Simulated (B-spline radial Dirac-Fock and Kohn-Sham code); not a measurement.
Calculated with a radial B-spline solver, using independent-particle rates on relativistic LDA orbitals of the hole state (multipoles up to L = 3, Coulomb Auger matrix elements, transition energies from Dirac-Fock). Free neutral atoms.

Task: Order these holes by natural width, smallest first.
A. Cf K (1s)
B. Ag M5 (3d5/2)
C. Cf M4 (3d3/2)
D. At M5 (3d5/2)
E. Pu L2 (2p1/2)

Result: B (0.376 eV), D (2.97 eV), C (4.55 eV), E (10.4 eV), A (119 eV).
